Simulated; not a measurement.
Results of a calculation; reference values are marked as such.
Fractional charge and spin in the 6p shell of nobelium: the spin-up occupation runs from 2 to 3 and the spin-down occupation from 2 to 3; the fullest corner is No, [Hg] 5f14 7s2 6p(up 3, down 3). Code: a radial shooting solver on a logarithmic mesh with Libxc functionals. Model: scalar-relativistic Kohn-Sham, LDA (Slater exchange, Perdew-Wang correlation), spin-polarised, spherical densities, finite nucleus; Fermi nuclear charge, rms radius of each element as measured or else 0.836 A^(1/3) + 0.57 fm. Energy (eV) minus the two flat planes that join the four corners (they meet along the diagonal where the two added fractions sum to one electron); zero is where a piecewise linear energy would lie.

down \ up       2    2.25     2.5    2.75       3
2           0.000  -1.122  -1.487  -1.108   0.000
2.25       -1.122  -1.447  -1.029   0.117  -1.014
2.5        -1.487  -1.029   0.155  -0.937  -1.338
2.75       -1.108   0.117  -0.937  -1.300  -0.992
3           0.000  -1.014  -1.338  -0.992   0.000

Corners above the fullest one (they belong to No+ and the next ion): (up 3, down 2) 31.058 eV, (up 2, down 3) 31.058 eV, (up 2, down 2) 74.067 eV. With half an added electron in each spin the energy lies 0.155 eV from the planes, and with half an added electron in spin up alone -1.487 eV. The planes are only a guide here: the flat-plane condition holds for ground states with one frontier orbital, while this shell lies below other occupied shells, so the corners above the fullest one are inner-hole states and not the ground states of those ions.

Timing: 15 timed runs behind this took 0.46 to 6.2 s of wall time each (median 0.47 s), on one thread (processor not recorded).
